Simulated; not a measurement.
Values are calculated unless marked as measured or tabulated.
Minus the highest occupied eigenvalue as an estimate of the ionisation energy, Bi80+ to Bi82+. The LB94 potential has the -1/r tail that LDA and GGA lack but no energy functional. Level of theory: scalar-relativistic Kohn-Sham, LB94 model potential, spin-polarised, spherical densities, finite nucleus; open shells are filled with parallel spins first (spin-orbit coupling, left out, can overturn this in heavy ions); Fermi nuclear charge, rms radius 5.5211 fm (a radial shooting solver on a logarithmic mesh with Libxc functionals).

| species | configuration | HOMO | -e(HOMO) (eV) | <r> (bohr) | IE, NIST (eV) | kind |
|---|---|---|---|---|---|---|
| Bi80+ | [He] 2s1 | 2s up | 25709 | 0.0637 | 25656.9 | theory |
| Bi81+ | [He] | 1s | 102479 | 0.0157 | 102251.8 | theory |
| Bi82+ | 1s1 | 1s up | 104130 | 0.0156 | 104133.4 | theory |

Reference values: NIST Atomic Spectra Database (exp. = measured, semi-emp. = semi-empirical, theory = theoretical value adopted there).

Time and hardware: 3 timed runs behind this took 0.02 to 0.04 s of wall time each, on one thread (processor not recorded).
